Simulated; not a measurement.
Mt, 109 electrons, occupied as [Rn] 5f14 6d7 7s2 (a chosen configuration; the ground configuration is not known). Method: scalar-relativistic Kohn-Sham, TASK exchange with Perdew-Wang LDA correlation, spin-unpolarised, spherical densities, finite nucleus; meta-GGA in the generalised Kohn-Sham scheme; Fermi nuclear charge, rms radius 6.02 fm (estimated from 0.836 A^(1/3) + 0.57 fm); computed with a radial shooting solver on a logarithmic mesh with Libxc functionals.

Unscreened Slater integrals over Kohn-Sham orbitals (hartree).

F0(6d,6d): 0.46485
F2(6d,6d): 0.24034
F4(6d,6d): 0.15854
F0(6d,7s): 0.38521
G2(6d,7s): 0.14030
F0(6d,5f): 0.59396
F2(6d,5f): 0.16822
F4(6d,5f): 0.082549
G1(6d,5f): 0.059641
G3(6d,5f): 0.052215
G5(6d,5f): 0.041693
F0(6d,6p): 0.54840
F2(6d,6p): 0.25788
G1(6d,6p): 0.28513
G3(6d,6p): 0.17789
F0(7s,7s): 0.34442
F0(7s,5f): 0.44274
G3(7s,5f): 0.018879
F0(7s,6p): 0.42188
G1(7s,6p): 0.047122
F0(5f,5f): 1.1661
F2(5f,5f): 0.59153
F4(5f,5f): 0.39317
F6(5f,5f): 0.29169
F0(5f,6p): 0.83533
F2(5f,6p): 0.33846
G2(5f,6p): 0.17000
G4(5f,6p): 0.13388
F0(6p,6p): 0.71153
F2(6p,6p): 0.38725

Derived for the open shells (J is the average intra-shell exchange parameter used in DFT+U). 6d: Racah B = F2/49 - 5 F4/441 = 0.003107 hartree, C = 35 F4/441 = 0.01258 hartree, C/B = 4.05, F4/F2 = 0.660, J = (F2 + F4)/14 = 0.02849 hartree.

Cost: the calculation behind this took 0.18 s of wall time on one thread (processor not recorded).
